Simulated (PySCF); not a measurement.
## Simulated characterisation data

Method: σ from GIAO-PBE0/pcSseg-1, structure optimised with GFN2-xTB, in PySCF 2.14.0 with density-fitted response routines (averaged over atoms made equivalent by symmetry, fast rotation or ring inversion, one conformer, isolated molecule, no relativistic terms).

Shifts are taken against calculated references (same method and geometry level): 1H (31.72 ppm) and 13C (186.93 ppm) against TMS. Splittings of carbon signals by F and P are missing where no couplings were computed. Where no couplings were computed, multiplicities follow the n + 1 count of equivalent neighbours, and m marks all less simple cases (inequivalent or close neighbours, rings, F or P nearby). Shifts are as computed. Against solution values, carbons near 30 ppm lie about +3 ppm off and those near 130 ppm about +5 ppm. Of 1211 compounds with measured shifts, 218 miss one by over three times the rms of a fit or turn the order of signals round; such compounds aren't used in these exercises.

Compound 1 (C7H13FN2). 1H NMR (500 MHz, computed): δ 2.92 (m, 2H), 2.59 (s, 6H), 2.54 (m, 2H), 2.40 (s, 3H). 13C{1H} NMR (computed): δ 153.7 (C), 106.1 (C), 52.1 (CH2), 43.5 (CH3), 39.6 (CH3), 31.2 (CH2). Structure: `CN(C)C1=C(F)N(C)CC1`.

Compound 2 (C6H6O2P2). 1H NMR (500 MHz, computed): δ 11.11 (m, 1H), 9.57 (m, 1H), 9.28 (m, 1H), 4.19 (s, 3H). 13C{1H} NMR (computed): δ 198.3 (CH), 174.3 (C), 162.2 (CH), 162.0 (C), 140.0 (CH), 53.3 (CH3). Structure: `COC(=O)c1ccpcp1`.

Time and hardware: of two timed runs behind this (PBE0/pcSseg-1 NMR shielding; inputs of 16 to 23 atoms), the shorter needed 48 s of wall time and the longer 54 s, on one thread of Arm Neoverse V1 or Arm Neoverse V2. The hosts were shared with other jobs.
